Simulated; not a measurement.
Results of a calculation; reference values are marked as such.
All-electron atom: Th3+ in [Rn] 5f1.

Level of theory: scalar-relativistic Kohn-Sham, PBE, spin-polarised, spherical densities, finite nucleus; open shells are filled with parallel spins first (spin-orbit coupling, left out, can overturn this in heavy ions); Fermi nuclear charge, rms radius 5.7848 fm (a radial shooting solver on a logarithmic mesh with Libxc functionals).

Energy parts (hartree):
| part | energy |
|---|---|
| total | -26432.1564 |
| kinetic | 30775.4027 |
| electron-nucleus | -66569.6534 |
| Hartree | 9814.9936 |
| exchange-correlation | -452.8993 |

Orbitals (lengths in bohr, moments of r in powers of bohr):
orbital,occ.,eigenvalue (hartree),<r^2>
1s up,1,-4039.790,0.0002786
1s down,1,-4039.791,0.0002786
2s up,1,-749.7517,0.004174
2s down,1,-749.7517,0.004174
2p up,3,-628.0047,0.003689
2p down,3,-628.0047,0.003689
3s up,1,-188.4097,0.02673
3s down,1,-188.4071,0.02673
3p up,3,-154.3943,0.02843
3p down,3,-154.3916,0.02843
3d up,5,-123.7703,0.02364
3d down,5,-123.7683,0.02364
4s up,1,-47.85592,0.1242
4s down,1,-47.85419,0.1242
4p up,3,-36.72729,0.1442
4p down,3,-36.72587,0.1442
4d up,5,-25.15069,0.1581
4d down,5,-25.14918,0.1581
4f up,7,-12.75580,0.1610
4f down,7,-12.75334,0.1610
5s up,1,-11.04858,0.5445
5s down,1,-11.03966,0.5439
5p up,3,-7.66217,0.6930
5p down,3,-7.64961,0.6921
5d up,5,-4.01043,0.9879
5d down,5,-3.99322,0.9860
5f up,1,-0.84363,3.010
5f down,0,-0.82357,3.049
6s up,1,-2.40182,2.653
6s down,1,-2.38008,2.660
6p up,3,-1.58387,3.898
6p down,3,-1.56544,3.920

The highest occupied level is 5f up at -22.956 eV. The density falls to 0.001 e/bohr^3 at r = 3.67 bohr.

Timing: the run behind this took 0.34 s on one thread (processor not recorded).
